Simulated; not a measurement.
The numbers below are computed, except where a source is named.
Zr, 40 electrons, occupied as [Kr] 4d1 5s2 5p1 (not the ground configuration).

Code: a radial shooting solver on a logarithmic mesh with Libxc functionals. Model: scalar-relativistic Kohn-Sham, PBE, spin-polarised, spherical densities, finite nucleus; open shells are filled with parallel spins first (spin-orbit coupling, left out, can overturn this in heavy ions); Fermi nuclear charge, rms radius 4.2694 fm.

Energy parts (eV):
part                       energy
total                  -97917.259
kinetic                100678.693
electron-nucleus      -235619.415
Hartree                 40118.605
exchange-correlation    -3095.141

Orbitals (lengths in bohr, moments of r in powers of bohr):
orbital  occ.  eigenvalue (eV)   <1/r>     <r^2>      <r^4>
1s up       1        -17828.62   41.25  0.001853  8.872e-06
1s down     1        -17828.62   41.25  0.001853  8.872e-06
2s up       1        -2474.032   9.250   0.03117   0.001674
2s down     1        -2473.943   9.250   0.03117   0.001674
2p up       3        -2206.669   9.013   0.02455   0.001202
2p down     3        -2206.599   9.013   0.02455   0.001202
3s up       1        -408.9129   3.140    0.2410    0.09049
3s down     1        -408.8565   3.140    0.2410    0.09047
3p up       3        -321.8130   2.981    0.2489     0.1019
3p down     3        -321.7499   2.981    0.2488     0.1019
3d up       5        -178.8959   2.740    0.2477     0.1217
3d down     5        -178.8034   2.740    0.2476     0.1214
4s up       1         -58.6317   1.120     1.653      4.145
4s down     1         -58.0276   1.123     1.645      4.109
4p up       3         -36.4296  0.9850     2.106      7.075
4p down     3         -35.7450  0.9883     2.095      7.003
4d up       1          -6.6456  0.6467     5.255      56.53
4d down     0          -5.8283  0.6491     5.247      57.13
5s up       1          -6.1852  0.3682     13.69      291.0
5s down     1          -5.3679  0.3659     13.98      308.3
5p up       1          -2.6693  0.2817     23.34      902.0
5p down     0          -1.9434  0.2731     25.11       1068

The highest occupied level is 5p up at -2.669 eV. The configuration is held as typed, so some empty levels lie below it. Spin moment in Bohr magnetons: 2. Summed over all electrons, <r^2> = 76.84 bohr^2, which gives a Langevin (diamagnetic) susceptibility term of -60.9 x 10^-6 cm^3/mol.

Time and hardware: the calculation behind this took 0.28 s (wall time) on one thread of Arm Neoverse N1. The host was shared with other jobs, which can slow a run.
